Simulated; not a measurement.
Es+, configuration [Rn] 5f11 7s1 (the NIST ground configuration). All-electron calculation, scalar-relativistic Kohn-Sham, BLYP, spin-unpolarised, spherical densities, point nucleus. Program: a radial shooting solver on a logarithmic mesh with Libxc functionals.

Normalised radial functions P(r) = r R(r), r in bohr:

r	5s	5p
0.001317	0.2270	0.0117
0.001546	0.2457	0.0150
0.001814	0.2644	0.0192
0.002129	0.2824	0.0246
0.002498	0.2991	0.0314
0.002908	0.3127	0.0396
0.003413	0.3235	0.0504
0.004005	0.3290	0.0640
0.0047	0.3276	0.0809
0.005515	0.3170	0.1017
0.006472	0.2950	0.1271
0.007595	0.2591	0.1576
0.008842	0.2104	0.1915
0.01038	0.1423	0.2324
0.01218	0.0567	0.2779
0.01429	-0.0446	0.3260
0.01677	-0.1569	0.3737
0.01968	-0.2719	0.4158
0.02309	-0.3767	0.4449
0.02688	-0.4515	0.4521
0.03155	-0.4851	0.4278
0.03702	-0.4533	0.3602
0.04344	-0.3419	0.2420
0.05098	-0.1495	0.0732
0.05983	0.1047	-0.1341
0.07021	0.3759	-0.3510
0.08174	0.5868	-0.5244
0.09592	0.6831	-0.6185
0.1126	0.5865	-0.5699
0.1321	0.2796	-0.3525
0.155	-0.1776	0.0096
0.1819	-0.6444	0.4289
0.2135	-0.9354	0.7677
0.2485	-0.9062	0.8826
0.2916	-0.5071	0.6986
0.3422	0.1688	0.2170
0.4016	0.8981	-0.4301
0.4713	1.4330	-1.0390
0.5531	1.6180	-1.4215
0.649	1.4538	-1.4871
0.7556	1.0973	-1.2913
0.8867	0.6825	-0.9390
1.041	0.3531	-0.5781
1.221	0.1507	-0.3007
1.433	0.0522	-0.1310
1.682	0.0144	-0.0471
1.973	0.0030	-0.0136
2.297	0.0005	-0.0034
2.696	0.0001	-0.0006
3.164	0.0000	-0.0001
3.713	0.0000	0.0000
4.357	0.0000	0.0000
5.113	0.0000	0.0000
6	0.0000	0.0000
6.985	0.0000	0.0000
8.197	0.0000	0.0000
9.619	0.0000	0.0000
11.29	0.0000	0.0000

5s: eigenvalue -426.31 eV, 4 radial nodes at r = 0.0134, 0.0562, 0.146, 0.330 bohr, <r> = 0.577 bohr, 90 % of the charge inside 0.813 bohr. 5p: eigenvalue -278.63 eV, 3 radial nodes at r = 0.0541, 0.154, 0.362 bohr, <r> = 0.655 bohr, 90 % of the charge inside 0.930 bohr.

Cost: the calculation behind this took 0.15 s on one thread (processor not recorded).
